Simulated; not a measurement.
Values are calculated unless marked as measured or tabulated.
Au XIV, 66 electrons, occupied as [Kr] 4d10 4f13 5s2 5p5 (not the ground configuration).

Level of theory: scalar-relativistic Kohn-Sham, LDA (Slater exchange, Perdew-Wang correlation), spin-polarised, spherical densities, finite nucleus; open shells are filled with parallel spins first (spin-orbit coupling, left out, can overturn this in heavy ions); Fermi nuclear charge, rms radius 5.4371 fm (a radial shooting solver on a logarithmic mesh with Libxc functionals).

Energy parts (eV):
total: -515456.58
kinetic: 576453.25
electron-nucleus: -1264939.53
Hartree: 182323.69
exchange-correlation: -9294.00

Orbitals (lengths in bohr, moments of r in powers of bohr; r(max) is where P^2 peaks):
| orbital | occ. | eigenvalue (eV) | r(max) |
|---|---|---|---|
| 1s up | 1 | -80946.99 | 0.01043 |
| 1s down | 1 | -80946.80 | 0.01043 |
| 2s up | 1 | -14508.23 | 0.06023 |
| 2s down | 1 | -14508.07 | 0.06023 |
| 2p up | 3 | -12588.87 | 0.04982 |
| 2p down | 3 | -12588.68 | 0.04982 |
| 3s up | 1 | -3629.475 | 0.1698 |
| 3s down | 1 | -3628.540 | 0.1698 |
| 3p up | 3 | -3072.433 | 0.1691 |
| 3p down | 3 | -3071.476 | 0.1691 |
| 3d up | 5 | -2475.397 | 0.1375 |
| 3d down | 5 | -2474.622 | 0.1375 |
| 4s up | 1 | -992.5367 | 0.3821 |
| 4s down | 1 | -991.0095 | 0.3822 |
| 4p up | 3 | -808.7675 | 0.4019 |
| 4p down | 3 | -807.2734 | 0.4019 |
| 4d up | 5 | -587.9374 | 0.4084 |
| 4d down | 5 | -586.4422 | 0.4085 |
| 5s up | 1 | -348.8411 | 0.8204 |
| 5s down | 1 | -347.1260 | 0.8203 |
| 4f up | 7 | -342.1410 | 0.3698 |
| 4f down | 6 | -340.5472 | 0.3699 |
| 5p up | 3 | -292.7031 | 0.8989 |
| 5p down | 2 | -291.0382 | 0.8992 |

The highest occupied level is 5p down at -291.04 eV. The electron density at the nucleus is 2.293e+06 e/bohr^3 (large components only). The spin density at the nucleus is -7.384 e/bohr^3 (1s -2.454, 2s -0.712, 3s -8.249, 4s 3.744, 5s 0.287). The density falls to 0.001 e/bohr^3 at r = 2.07 bohr. Summed over all electrons, <r^2> = 14.95 bohr^2, which gives a Langevin (diamagnetic) susceptibility term of -11.8 x 10^-6 cm^3/mol.

Time and hardware: the run behind this took 0.23 s of wall time on one thread (processor not recorded).
